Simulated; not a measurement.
Question: Neutral nobelium is in [Rn] 5f14 7s2. Method: Dirac Kohn-Sham, PBE, spin-unpolarised, spherical densities, finite nucleus; Fermi nuclear charge, rms radius of each element as measured or else 0.836 A^(1/3) + 0.57 fm; computed with a radial shooting solver on a logarithmic mesh with Libxc functionals. Sub-shells are occupied by j as written (lower j first in brackets). One electron is removed from 7s1/2, 6p3/2, 5f7/2, 5f5/2 in turn, with full relaxation. Which removal costs least, and what does each cost?

Answer: 7s1/2 6.892 eV; 5f7/2 10.958 eV; 5f5/2 13.409 eV; 6p3/2 27.271 eV. The 7s1/2 electron leaves first.

Timing: 5 timed runs behind this needed 0.27 to 5.9 s of wall time each (median 0.27 s), on one thread (processor not recorded).
